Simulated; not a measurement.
All-electron atom: Be III in [He]. All-electron calculation, Dirac Kohn-Sham, PBE, spin-unpolarised, spherical densities, point nucleus. Program: a radial shooting solver on a logarithmic mesh with Libxc functionals.

X-ray form factor f0, the Fourier transform of the density (f0(0) = 2):

sin(theta)/lambda (1/angstrom)  f0 (electrons)
0.05                                     1.991
0.1                                      1.966
0.15                                     1.924
0.2                                      1.868
0.25                                     1.799
0.3                                      1.721
0.4                                      1.544
0.5                                      1.357
0.6                                      1.172
0.8                                      0.847
1                                        0.600
1.25                                     0.389
1.5                                      0.255
2                                        0.117

The calculation behind this took 0.04 s on one thread (processor not recorded).
